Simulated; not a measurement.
The numbers below are computed, except where a source is named.
No11+, 91 electrons, occupied as [Rn] 5f5.

Code: a radial shooting solver on a logarithmic mesh with Libxc functionals. Model: Dirac Kohn-Sham, exchange-only PBE, spin-unpolarised, spherical densities, finite nucleus; open shells fill j = l - 1/2 first; Fermi nuclear charge, rms radius 5.9 fm (estimated from 0.836 A^(1/3) + 0.57 fm).

Energy parts (hartree):
total: -36718.5977
kinetic: 47984.5383
electron-nucleus: -96898.9632
Hartree: 12763.7573
exchange: -567.9301

Orbitals (lengths in bohr, moments of r in powers of bohr):
orbital  occ.  eigenvalue (hartree)      <r>  small-component weight
1s1/2       2             -5500.753  0.01162                1.63e-01
2s1/2       2             -1076.522  0.04785                3.92e-02
2p1/2       2             -1043.936  0.03805                3.96e-02
2p3/2       4             -805.6126  0.04974                3.18e-02
3s1/2       2             -286.2724   0.1253                1.37e-02
3p1/2       2             -270.9257   0.1169                1.37e-02
3p3/2       4             -214.5505   0.1377                1.14e-02
3d3/2       4             -190.4379   0.1180                1.13e-02
3d5/2       6             -179.7832   0.1240                1.07e-02
4s1/2       2             -82.84277   0.2699                5.17e-03
4p1/2       2             -75.62216   0.2664                5.07e-03
4p3/2       4             -60.15534   0.3058                4.19e-03
4d3/2       4             -48.78675   0.2988                3.97e-03
4d5/2       6             -46.07208   0.3100                3.77e-03
4f5/2       6             -31.11066   0.2914                3.43e-03
4f7/2       8             -30.34568   0.2967                3.35e-03
5s1/2       2             -25.11748   0.5426                1.85e-03
5p1/2       2             -22.06655   0.5562                1.75e-03
5p3/2       4             -17.88507   0.6333                1.43e-03
5d3/2       4             -13.36264   0.6787                1.22e-03
5d5/2       6             -12.71914   0.7023                1.16e-03
5f5/2       5              -7.47174   0.8284                8.13e-04
5f7/2       0              -7.34299   0.8418                7.91e-04
6s1/2       2              -8.99355    1.076                5.95e-04
6p1/2       2              -7.87964    1.140                5.34e-04
6p3/2       4              -6.83382    1.287                4.35e-04
6d3/2       0              -5.30085    1.472                3.41e-04
6d5/2       0              -5.15496    1.514                3.26e-04
7s1/2       0              -4.49956    1.956                2.32e-04

The highest occupied level is 6p3/2 at -185.96 eV. The configuration is held as typed, so some empty levels lie below it. The density falls to 0.001 e/bohr^3 at r = 2.55 bohr.

Run time: the calculation behind this needed 0.2 s (wall time) on one thread (processor not recorded).
